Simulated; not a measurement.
Species: CH$_{3}$BCl$_{2}$, charge 0, singlet. CH3BCl2 (SMILES CB(Cl)Cl).
B3LYP-D3(BJ)/def2-TZVP minimum from the program:
```
C
H 1 1.0901
H 1 1.0901 2 109.93
H 1 1.0973 2 106.81 3 115.52
B 1 1.5535 2 112.53 4 118.20
Cl 5 1.7593 1 121.14 2 153.42
Cl 5 1.7593 1 121.14 2 -28.55
```

Quantity: atomisation energy (electronic, to ground-state atoms), in kcal/mol. UHF or UKS for unpaired electrons; spin-orbit terms are left out. CBS(X,Y): correlation extrapolated as X^-3, Hartree-Fock from the larger set. A bracket is a step between two methods taken in the basis named. The functionals are non-relativistic, so their misses hold any scalar relativity. Double hybrids freeze cores in their MP2 part. 'core' is core correlation in cc-pwCVTZ (1s frozen past Ne), 'X2C' scalar relativity in cc-pVTZ-DK, both at CCSD(T). Where a partner has so few electrons that a lower coupled-cluster level is exact, that level stands in.

CCSD(T)/CBS(cc-pV(T+d)Z,cc-pV(Q+d)Z) + [CCSDT(Q) - CCSD(T)]/cc-pV(D+d)Z + core + X2C gives 622.5 kcal/mol.

Question: How far off this value is PBE/def2-TZVPD, in which direction, and which of these levels come nearer: B3LYP/def2-TZVPD, PBE0/def2-TZVPD, wB97M-V/def2-TZVPD, B2PLYP/def2-TZVPD, CCSD(T)/CBS(cc-pV(T+d)Z,cc-pV(Q+d)Z) + core + X2C?

Answer: PBE gives 632.5 kcal/mol, 10.0 kcal/mol above it. Differences of the others: B3LYP/def2-TZVPD -9.5; PBE0/def2-TZVPD 3.1; wB97M-V/def2-TZVPD 2.7; B2PLYP/def2-TZVPD -9.1; CCSD(T)/CBS(cc-pV(T+d)Z,cc-pV(Q+d)Z) + core + X2C -0.3 kcal/mol. Nearer than PBE: B3LYP/def2-TZVPD, PBE0/def2-TZVPD, wB97M-V/def2-TZVPD, B2PLYP/def2-TZVPD, CCSD(T)/CBS(cc-pV(T+d)Z,cc-pV(Q+d)Z) + core + X2C.
